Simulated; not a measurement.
Consider the ligand exchange at a B–C bond: `B/C=C(/C)F` + `NC[TeH]` → `BNC[TeH]` + `C=C(C)F`.

Computed with an electronic-structure code on PBE0-D4/def2-TZVP structures; ΔE is electronic, products minus reactants. CCSD(T)/CBS is the MP2 limit (def2-TZVPP, def2-QZVPP) plus CCSD(T) − MP2 in def2-TZVPP, frozen cores. DFT in def2-TZVPP. Elements past krypton have def2 core potentials. For Te outer-core shells are correlated without core-valence functions, which leaves a few kJ/mol of doubt a bond. One conformer a species, not always the lowest.

```
             level  ΔE (kJ/mol)
         r2SCAN-D4       -121.2
           ωB97X-V       -121.5
    MP2/def2-QZVPP       -125.5
SCS-MP2/def2-QZVPP       -125.1
```

(1) What does CCSD(T)/CBS give? (Estimate.)

Largest T1 diagnostic among the species: 0.012.

Answers

(1) The program gave: -125.7 kJ/mol. The listed levels differ from it by 4.5, 4.2, 0.2, 0.6 kJ/mol.

In def2-TZVPP, CCSD(T) changes the Hartree–Fock value by −11.3 kJ/mol (the triples alone add −1.0 kJ/mol) and MP2 changes it by −10.6 kJ/mol.

CCSD(T)/CBS has its own doubt, a few kJ/mol and more with outer-core shells, so smaller differences from it don't rank the levels.

Wall-clock times of runs on species here (8 to 11 atoms): PBE0-D4/def2-TZVPP single point (4 runs), 1.4 to 3.5 s each; CCSD(T)/def2-TZVPP single point (4 runs), 37 s to 2.9 min each. They ran on 2 to 4 threads of Arm Neoverse N1 or Arm Neoverse V1. The hosts were shared, so the times are rough. The program was a development build.
